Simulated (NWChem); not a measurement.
```json
[
 {"": "A", "SMILES": "[F][Sn][I]", "formula": "SnIF, singlet", "geometry optimised at": "PBE0/def2-SVP"},
 {"": "B", "SMILES": "[F][Sn][Br]", "formula": "SnBrF, singlet", "geometry optimised at": "PBE0/def2-SVP"},
 {"": "C", "SMILES": "[NH2][Sn][NH2]", "formula": "SnN2H4, singlet", "geometry optimised at": "PBE0/def2-SVP"},
 {"": "D", "SMILES": "[F][SnH]", "formula": "SnHF, singlet", "geometry optimised at": "PBE0/def2-SVP"}
]
```

### Question
Rank by lowest singlet excitation energy, lowest first, as NWChem gives it at CAM-B3LYP/def2-SVPD, TDA; def2 core potentials past Kr. Flexible species stand in one conformer each, which need not be the lowest.

### Answer
D (2.92 eV), A (3.49 eV), B (4.06 eV), C (4.98 eV)
